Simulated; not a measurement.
```yaml
crystal:
  periodic: [true, true, true]
  atoms:
    - {symbol: Ge, position_ang: [0.507068, -0.615229, 0.366278]}
    - {symbol: H, position_ang: [0.483687, -0.691930, 1.902129]}
    - {symbol: H, position_ang: [1.951088, -0.705958, -0.155078]}
    - {symbol: C, position_ang: [-0.428626, 0.947368, -0.312129]}
    - {symbol: H, position_ang: [0.059659, 1.862251, 0.057058]}
    - {symbol: H, position_ang: [-1.473672, 0.936063, 0.027066]}
    - {symbol: H, position_ang: [-0.410161, 0.948463, -1.410748]}
    - {symbol: I, position_ang: [-0.689044, -2.681029, -0.474577]}
basis:
  gaussian: {orbitals: def2-SVP}
hamiltonian: {xc: {name: wPBEh}, pseudopotentials: {relativity: scalar}}
scf: {lower_state_search: off}
output: {forces: true}
```

```sh
$ dft run in.yaml --threads 4 --pin off --events-out ev --progress --plain --max-ram 3916MiB
```

It prints (some lines left out):

```
Error: YAML parse error: error: line 2 column 3: crystal: missing field `lattice` (a structure is typed as `lattice` and `atoms`, a molecule's as `atoms` in Å alone, or read from a run's directory, `checkpoint`)
 --> <input>:2:3
1 | crystal:
2 |   periodic: [true, true, true]
3 |   atoms:
4 |     - {symbol: Ge, position_ang: [0.507068, -0.615229, 0.366278]}
```

Problem. What is wrong with this run?

Solution. The species is marked periodic without a cell. The input was rejected before any iteration.

Cost: the run behind this (8 atoms in its input) lasted 0.05 s of wall time on 4 threads of Arm Neoverse V2. The host was shared with other jobs. The program was a development build.
